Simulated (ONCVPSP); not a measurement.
**Before and after: ONCV potential for radium**

* Element: radium (Ra)
* Generator: ONCVPSP 4.0.1
* Type: optimised norm-conserving Vanderbilt (ONCV)
* Functional: PBE
* Relativity: scalar-relativistic
* Frozen core: [Xe] 4f14 5d10
* Valence charge: 10
* Reference configuration: 6s2 6p6 7s2
* Partial waves: 6s+7s: rc 2.85 bohr, ncon 5, nbas 8, qcut 3.9 1/bohr, 3 projectors, debl 1.5 Ha; 6p: rc 3.50 bohr, ncon 5, nbas 8, qcut 3.7 1/bohr, 1 projector; d scattering state at 0.34 Ha: rc 2.85 bohr, ncon 4, nbas 7, qcut 3.9 1/bohr, local
* Local potential: the d channel
* Core correction: polynomial model core, fcfact 0.65

In the d channel the program set the typed energies aside and used 0.050 Ha.

Change: all radii but the core radius scaled by about 0.90 (s 2.56, p 3.14, d 2.56 bohr).

Cutoffs: the cutoffs (Ha) at which the residual kinetic energy of the hardest occupied pseudo-wave falls to 1 and 0.1 mHa per electron; they do not see the model core or the augmentation charge, which bear on the density cutoff. Errors are all-electron minus pseudo energies relative to the spin-unpolarised reference configuration.

Q: How do hardness, ghosts and transferability respond?

A: The potential gets harder (6.6 Ha and 12 Ha → 8.0 Ha and 23 Ha); of the 4 tests that both files solve, the error grows in 1 and shrinks in 1 by more than 15 % and 0.3 meV (median size 1.9 → 2.2 meV); neither file shows a bound ghost. A smaller radius makes the pseudo-wave follow the all-electron one further in, where it bends more sharply, so more plane waves are needed.

| quantity | base | changed |
| --- | --- | --- |
| cutoff, loose | 6.6 Ha | 8.0 Ha |
| cutoff, tight | 12 Ha | 23 Ha |
| loose cutoff by channel | s 6.6 Ha, p 3.5 Ha | s 8.0 Ha, p 3.8 Ha |
| bound ghosts | none | none |
| GHOST(+) flags under 300 eV | none | s at 225.9 eV |
| error for 6s2 6p6 7s1, meV [ΔE 5.45 eV] | -1.0 | -1.0 |
| error for 6s2 6p6 7s0, meV [ΔE 15.59 eV] | -2.9 | -3.5 |
| error for 6s2 6p6 7s1.5, meV [ΔE 2.17 eV] | -0.4 | -0.4 |
| error for 6s2 6p6 7s0 7p1, meV [ΔE 8.50 eV] | +68 | +47 |
| rms error of d²Exc/dni dnj with the model core, mHa | 1.35 | 0.88 |

Cost: of two timed runs behind this, the shorter took 6 s of wall time and the longer 6.2 s, on one thread (processor not recorded).
